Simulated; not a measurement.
A set of 12 reactions (ligand exchange), with CCSD(T)/CBS values in kJ/mol:

| reaction | ΔE |
| --- | --- |
| `F[CH2][AlH][Br]` + HI → `F[CH2][AlH][I]` + HBr | 7.6 |
| `N=[C](O)[Al]([NH2])[NH2]` + H₂S → `[NH2][Al]([NH2])[SH]` + `N=CO` | -119.6 |
| `[SiH3][SiH]1CBC1` + `[OH][GeH2][SiH3]` → `[SiH3][O][GeH2][SiH3]` + `B1C[SiH2]C1` | -99.5 |
| `C/C=N\[SiH3]` + `OC(O)=S` → `OC(=S)O[SiH3]` + `CC=N` | -66.7 |
| `[Li][O]C` + HBr → `[Li][Br]` + CH₃OH | -121.5 |
| `[GeH3][S][GeH3]` + `OC[TeH]` → `OC[Te][GeH3]` + `[SH][GeH3]` | -13.6 |
| `N[SiH](F)CO` + H–F → `N[SiH](F)F` + CH₃OH | -164.4 |
| `[NH2][InH][NH2]` + HBr → `[NH2][InH][Br]` + NH₃ | -136.0 |
| `C#CC[SiH2]C` + `S[SiH2]Cl` → `C[SiH2]S[SiH2]Cl` + `C#CC` | -67.5 |
| `O[SiH2][SiH]([SiH3])S` + HCl → `O[SiH2][SiH]([SiH3])Cl` + H₂S | -32.9 |
| `[AlH2][NH][Si]1(Cl)CO1` + H–F → `F[Si]1(Cl)CO1` + `[NH2][AlH2]` | -51.1 |
| `[OH][SnH]([Cl])[Br]` + H–F → `[F][SnH]([Cl])[Br]` + H₂O | -23.7 |

Program: an electronic-structure code. Geometries: PBE0-D4/def2-TZVP. ΔE: electronic, gas phase. CBS: MP2 limit from def2 TZ/QZ plus the TZ coupled-cluster correction, frozen cores. This one scheme is used for every species. DFT in def2-TZVPP. B3LYP here is the variant with VWN-RPA as its local correlation; programs differ in this. def2 core potentials past Kr. For Br, Ge, I, In, Li, Sn, Te outer-core shells are correlated without core-valence functions, which leaves a few kJ/mol of doubt a bond. Scalar relativity is left out up to krypton. Each species was taken in one conformer, which may not be the lowest.

Q: Give the mean, mean absolute and largest difference (level minus CCSD(T)/CBS, kJ/mol) for: PBE0-D4, B3LYP-D4, ωB97M-V, B2PLYP, B3LYP, HF/def2-TZVPP, MP2/def2-TZVPP, SCS-MP2/def2-TZVPP, CCSD/def2-TZVPP, CCSD(T)/def2-TZVPP, HF/def2-QZVPP, MP2/def2-QZVPP, SCS-MP2/def2-QZVPP, CCSD/CBS(def2). (Best estimate.)

A: Computed: 
```csv
level,mean,mean absolute,largest
PBE0-D4,1.9,4.3,18.8
B3LYP-D4,0.7,4.0,11.0
ωB97M-V,-0.5,2.7,-6.1
B2PLYP,-1.4,4.5,-12.3
B3LYP,-1.7,6.8,-19.3
HF/def2-TZVPP,-13.1,14.8,-31.4
MP2/def2-TZVPP,0.4,2.5,6.4
SCS-MP2/def2-TZVPP,-0.9,3.3,-11.7
CCSD/def2-TZVPP,-0.2,2.4,-5.2
CCSD(T)/def2-TZVPP,1.5,2.1,3.8
HF/def2-QZVPP,-13.6,15.3,-33.6
MP2/def2-QZVPP,-0.6,2.6,-6.7
SCS-MP2/def2-QZVPP,-1.9,2.7,-12.2
CCSD/CBS(def2),-1.8,2.1,-4.9
```

The largest T1 diagnostic in the set is 0.016, for `OC(O)=S` (customary mark 0.02).

CCSD(T)/CBS is a level of theory with its own doubt, and the functionals carry their triple-zeta basis error, so these figures describe this set and don't rank the functionals.

Wall-clock times of runs on species here (2 to 14 atoms): PBE0-D4/def2-TZVPP single point (42 runs), 0.15 to 6 s each on 2 to 4 threads; B97M-V/def2-TZVPP single point (33 runs), 0.45 to 18 s each on 2 to 4 threads; CCSD(T)/def2-QZVPP single point (13 runs), 0.75 s to 9.2 min each on 2 threads, plus one NVIDIA H100 GPU for one of the runs; MP2/def2-QZVPP single point (28 runs), 6.5 to 54 s each on 2 to 4 threads; PBE0-D4/def2-TZVP relaxation (42 runs), 0.6 to 97 s each on 2 to 4 threads; PBE0-D4/def2-TZVP vibrational analysis (33 runs), 0.8 s to 3.6 min each on 2 to 4 threads. They ran on various AMD EPYC, Arm Neoverse and Intel Xeon processors (where recorded). Some hosts and some GPUs were shared, so the times are rough. The program was a development build.
